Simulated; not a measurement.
Cm80+, 16 electrons, occupied as [Ne] 3s2 3p4. Method: non-relativistic Kohn-Sham, PBE, spin-unpolarised, spherical densities, point nucleus; relativity is left out, which matters for an element this heavy; computed with a radial shooting solver on a logarithmic mesh with Libxc functionals.

Normalised radial functions P(r) = r R(r), r in bohr:

| r | 1s | 2p | 3s |
|---|---|---|---|
| 0.0005213 | 0.9277 | 0.0045 | 0.1640 |
| 0.0005831 | 1.0315 | 0.0056 | 0.1824 |
| 0.000647 | 1.1376 | 0.0069 | 0.2011 |
| 0.0007237 | 1.2631 | 0.0086 | 0.2233 |
| 0.000803 | 1.3909 | 0.0106 | 0.2458 |
| 0.0008982 | 1.5416 | 0.0132 | 0.2724 |
| 0.0009966 | 1.6944 | 0.0162 | 0.2993 |
| 0.001115 | 1.8739 | 0.0201 | 0.3309 |
| 0.001237 | 2.0550 | 0.0246 | 0.3627 |
| 0.001384 | 2.2664 | 0.0306 | 0.3998 |
| 0.001547 | 2.4954 | 0.0380 | 0.4399 |
| 0.001717 | 2.7242 | 0.0464 | 0.4799 |
| 0.001921 | 2.9882 | 0.0575 | 0.5258 |
| 0.002131 | 3.2494 | 0.0700 | 0.5711 |
| 0.002384 | 3.5474 | 0.0866 | 0.6225 |
| 0.002645 | 3.8388 | 0.1053 | 0.6723 |
| 0.002958 | 4.1665 | 0.1297 | 0.7277 |
| 0.003283 | 4.4816 | 0.1573 | 0.7804 |
| 0.003672 | 4.8291 | 0.1931 | 0.8373 |
| 0.004107 | 5.1806 | 0.2366 | 0.8934 |
| 0.004557 | 5.5056 | 0.2852 | 0.9434 |
| 0.005097 | 5.8474 | 0.3477 | 0.9932 |
| 0.005656 | 6.1501 | 0.4168 | 1.0336 |
| 0.006326 | 6.4511 | 0.5051 | 1.0683 |
| 0.007019 | 6.6982 | 0.6017 | 1.0897 |
| 0.007851 | 6.9184 | 0.7235 | 1.0976 |
| 0.008711 | 7.0697 | 0.8551 | 1.0874 |
| 0.009744 | 7.1638 | 1.0187 | 1.0534 |
| 0.0109 | 7.1750 | 1.2066 | 0.9913 |
| 0.01209 | 7.1023 | 1.4039 | 0.9045 |
| 0.01353 | 6.9275 | 1.6414 | 0.7761 |
| 0.01501 | 6.6721 | 1.8845 | 0.6219 |
| 0.01679 | 6.2978 | 2.1682 | 0.4167 |
| 0.01863 | 5.8634 | 2.4484 | 0.1906 |
| 0.02083 | 5.3141 | 2.7619 | -0.0879 |
| 0.02312 | 4.7442 | 3.0559 | -0.3726 |
| 0.02586 | 4.0888 | 3.3642 | -0.6959 |
| 0.02892 | 3.4177 | 3.6493 | -1.0199 |
| 0.03209 | 2.8065 | 3.8780 | -1.3018 |
| 0.0359 | 2.1882 | 4.0682 | -1.5594 |
| 0.03983 | 1.6723 | 4.1765 | -1.7298 |
| 0.04455 | 1.1963 | 4.2040 | -1.8095 |
| 0.04943 | 0.8364 | 4.1362 | -1.7623 |
| 0.05529 | 0.5378 | 3.9569 | -1.5597 |
| 0.06135 | 0.3368 | 3.6940 | -1.2222 |
| 0.06862 | 0.1898 | 3.3189 | -0.7040 |
| 0.07676 | 0.0986 | 2.8704 | -0.0529 |
| 0.08517 | 0.0496 | 2.4151 | 0.6268 |
| 0.09526 | 0.0215 | 1.9161 | 1.3739 |
| 0.1057 | 0.0089 | 1.4750 | 2.0115 |
| 0.1182 | 0.0031 | 1.0522 | 2.5601 |
| 0.1312 | 0.0010 | 0.7258 | 2.8824 |
| 0.1467 | 0.0003 | 0.4539 | 2.9900 |
| 0.1628 | 0.0001 | 0.2732 | 2.8665 |
| 0.1821 | 0.0000 | 0.1451 | 2.5307 |
| 0.2037 | 0.0000 | 0.0697 | 2.0566 |
| 0.226 | 0.0000 | 0.0320 | 1.5702 |
| 0.2528 | 0.0000 | 0.0123 | 1.0750 |
| 0.2805 | 0.0000 | 0.0045 | 0.6922 |
| 0.3138 | 0.0000 | 0.0013 | 0.3884 |
| 0.3482 | 0.0000 | 0.0004 | 0.2044 |
| 0.3894 | 0.0000 | 0.0001 | 0.0903 |
| 0.4321 | 0.0000 | 0.0000 | 0.0372 |
| 0.4833 | 0.0000 | 0.0000 | 0.0123 |

1s: eigenvalue -117045 eV, 0 radial nodes, <r> = 0.0157 bohr, 90 % of the charge inside 0.0280 bohr. 2p: eigenvalue -25683 eV, 0 radial nodes, <r> = 0.0548 bohr, 90 % of the charge inside 0.0881 bohr. 3s: eigenvalue -10901.5 eV, 2 radial nodes at r = 0.0201, 0.0774 bohr, <r> = 0.152 bohr, 90 % of the charge inside 0.219 bohr.

The calculation behind this took 4 s of wall time on one thread (processor not recorded).
